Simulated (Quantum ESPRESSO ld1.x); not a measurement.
Q: Pu I, 94 electrons, occupied as [Rn] 5f(up 3.5, down 2.5) 7s2 (fractional occupations, a model configuration). Method: scalar-relativistic Kohn-Sham, LDA (Slater exchange, VWN5 correlation), spin-polarised, spherical densities, point nucleus; computed with ld1.x of Quantum ESPRESSO 7.5. Some entries of the table are withheld. Estimate them.

| orbital | occ. | eigenvalue (hartree) | <r^2> (bohr^2) | <r> (bohr) |
|---|---|---|---|---|
| 1s down | 1 | -4495.18 | 0.0002458 | 0.01321 |
| 1s up | 1 | -4495.18 | 0.0002458 | 0.01321 |
| 2s up | 1 | -847.424 | 0.003664 | 0.05545 |
| 2s down | 1 | -847.424 | 0.003664 | 0.05545 |
| 2p up | 3 | -698.236 | 0.003318 | 0.05201 |
| 2p down | 3 | -698.235 | 0.003318 | 0.05201 |
| 3s up | 1 | -215.387 | 0.02348 | 0.1431 |
| 3s down | 1 | -215.383 | 0.02348 | 0.1431 |
| 3p up | 3 | -174.227 | 0.02542 | 0.1480 |
| 3p down | 3 | -174.223 | 0.02542 | 0.1480 |
| 3d up | 5 | -139.814 | 0.02119 | 0.1347 |
| 3d down | 5 | -139.811 | 0.02119 | 0.1347 |
| 4s up | 1 | -55.4984 | 0.1079 | 0.3093 |
| 4s down | 1 | -55.4959 | 0.1079 | 0.3093 |
| 4p up | 3 | -42.0732 | 0.1268 | 0.3343 |
| 4p down | 3 | -42.0709 | 0.1268 | 0.3343 |
| 4d up | 5 | -29.0184 | 0.1380 | 0.3464 |
| 4d down | 5 | -29.0158 | 0.1380 | 0.3464 |
| 4f up | 7 | -15.3192 | 0.1354 | 0.3405 |
| 4f down | 7 | -15.3155 | 0.1354 | 0.3405 |
| 5s up | 1 | -12.4087 | 0.4559 | 0.6386 |
| 5s down | 1 | -12.3970 | 0.4556 | 0.6384 |
| 5p up | 3 | -8.20118 | 0.5833 | 0.7209 |
| 5p down | 3 | -8.18635 | 0.5828 | 0.7206 |
| 5d up | 5 | -3.90411 | 0.8085 | 0.8436 |
| 5d down | 5 | -3.88623 | 0.8078 | 0.8432 |
| 6s up | 1 | -1.81887 | 2.234 | 1.414 |
| 6s down | 1 | -1.80076 | 2.241 | 1.415 |
| 6p up | 3 | -0.83502 | 3.563 | 1.776 |
| 6p down | 3 | -0.82113 | 3.588 | 1.782 |
| 7s up | 1 | (1) | 18.73 | 4.064 |
| 7s down | 1 | (2) | 19.00 | 4.092 |
| 5f up | 3.5 | -0.08645 | 2.677 | 1.433 |
| 5f down | 2.5 | -0.06916 | 2.792 | 1.454 |

A: 
(1) 7s up eigenvalue (hartree): -0.14949
(2) 7s down eigenvalue (hartree): -0.14703

The calculation behind this needed 1.1 s (wall time) on one thread (processor not recorded).
